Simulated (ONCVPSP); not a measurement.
## Pseudopotential generation for einsteinium: ONCV, PBE, scalar-relativistic.

Es, optimised norm-conserving Vanderbilt (ONCV), made with ONCVPSP 4.0.1 (PBE, scalar-relativistic). Core [Xe] 4f14 5d10, reference 5f11 6s2 6p6 7s1 (charge +1). Waves: 6s+7s: rc 1.80 bohr, ncon 4, nbas 8, qcut 6.6 1/bohr, 2 projectors; 6p: rc 2.50 bohr, ncon 4, nbas 7, qcut 5 1/bohr, 3 projectors, debl 1.2 Ha; d scattering state at 0.21 Ha: rc 2.30 bohr, ncon 4, nbas 8, qcut 4.4 1/bohr, 2 projectors, debl 1.1 Ha; 5f: rc 1.25 bohr, ncon 3, nbas 7, qcut 11.3 1/bohr, 2 projectors, debl 0.6 Ha. Local part: polynomial inside 1.15 bohr (lpopt 5, dvloc0 0 Ha). Core correction: Teter function, fcfact 2.25, rcfact 1.1.

In the d channel the program set the typed energies aside and used 0.050, 1.150 Ha.

* Cutoffs needed: 57 Ha and 65 Ha (the cutoffs (Ha) at which the residual kinetic energy of the hardest occupied pseudo-wave falls to 1 and 0.1 mHa per electron)
* Ghost test: ghosts flagged at negative energy: s at -205.7 eV; GHOST(+) flagged for p at 78.9 eV, d at 104.6 eV; a true bound ghost makes a file unfit for plane-wave use
* Largest excitation error: +67 meV (all-electron minus pseudo) for 5f10 6s2 6p6 7s0, out of 4 test configurations
* rms error of d²Exc/dni dnj: 3.94 mHa without and 3.02 mHa with the model core

Time and hardware: the ONCVPSP run behind this took 7.1 s on one thread (processor not recorded).
